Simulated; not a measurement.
Reaction (formal exchange of groups at a B–N bond): `BN(B)[SiH2]C` + `[AlH2][SiH3]` → `[BH2][AlH][SiH3]` + `BN[SiH2]C`

Calculated with an electronic-structure code (gas phase, PBE0-D4/def2-TZVP geometries, no zero-point term in ΔE). CBS: MP2 limit from def2 TZ/QZ plus the TZ coupled-cluster correction, frozen cores. This one scheme is used for every species. DFT in def2-TZVPP. B3LYP here is the variant with VWN-RPA as its local correlation; programs differ in this. HSE06 is defined as in plane-wave codes. One conformer a species, not always the lowest.

```json
{"level": "LDA (SPW92)", "ΔE (kcal/mol)": "27.2", "difference from CCSD(T)/CBS": "-0.8"}
{"level": "PBE-D4", "ΔE (kcal/mol)": "24.9", "difference from CCSD(T)/CBS": "-3.1"}
{"level": "B3LYP-D4", "ΔE (kcal/mol)": "27.7", "difference from CCSD(T)/CBS": "-0.3"}
{"level": "r2SCAN0-D4", "ΔE (kcal/mol)": "27.5", "difference from CCSD(T)/CBS": "-0.5"}
{"level": "HSE06-D4", "ΔE (kcal/mol)": "26.0", "difference from CCSD(T)/CBS": "-2.0"}
{"level": "BLYP", "ΔE (kcal/mol)": "24.8", "difference from CCSD(T)/CBS": "-3.2"}
{"level": "r2SCAN", "ΔE (kcal/mol)": "26.4", "difference from CCSD(T)/CBS": "-1.6"}
{"level": "B3LYP", "ΔE (kcal/mol)": "26.2", "difference from CCSD(T)/CBS": "-1.8"}
{"level": "r2SCANh", "ΔE (kcal/mol)": "26.7", "difference from CCSD(T)/CBS": "-1.3"}
{"level": "BHLYP", "ΔE (kcal/mol)": "28.0", "difference from CCSD(T)/CBS": "0.0"}
{"level": "CCSD(T)/CBS", "ΔE (kcal/mol)": "28.0", "difference from CCSD(T)/CBS": "0"}
```

Largest T1 diagnostic among the species: 0.013.

From PBE to PBE0 (25 % exact exchange), in def2-TZVPP and without D4, ΔE moves by +1.4 kcal/mol. The D4 term adds +1.6 kcal/mol with B3LYP and +0.8 kcal/mol with PBE0; it sums over pairs of atoms, weighted by their polarisabilities, and B3LYP, whose exchange is more repulsive, gets the larger term. At CCSD(T), def2-SVP lies +1.7 kcal/mol from the extrapolated value and def2-TZVPP −0.0 kcal/mol.

CCSD(T)/CBS has its own doubt, a few kJ/mol and more with outer-core shells, so smaller differences from it don't rank the levels.

Wall times of runs on species here (7 to 14 atoms): PBE-D4/def2-TZVPP single point (4 runs), 1.7 to 4.6 s each; PBE0-D4/def2-TZVPP single point (4 runs), 1.7 to 5 s each; r2SCAN0-D4/def2-TZVPP single point (4 runs), 2.6 to 7.5 s each; B3LYP-D4/def2-TZVPP single point (4 runs), 2.9 to 7.5 s each; PBE0-D4/def2-TZVP relaxation (4 runs), 5.5 to 37 s each; PBE0-D4/def2-TZVP vibrational analysis (4 runs), 44 s to 3.8 min each. They ran on 2 to 4 threads of AMD EPYC 9B14 or Arm Neoverse V1 (where recorded). Some hosts were shared, so the times are rough. The program was a development build.
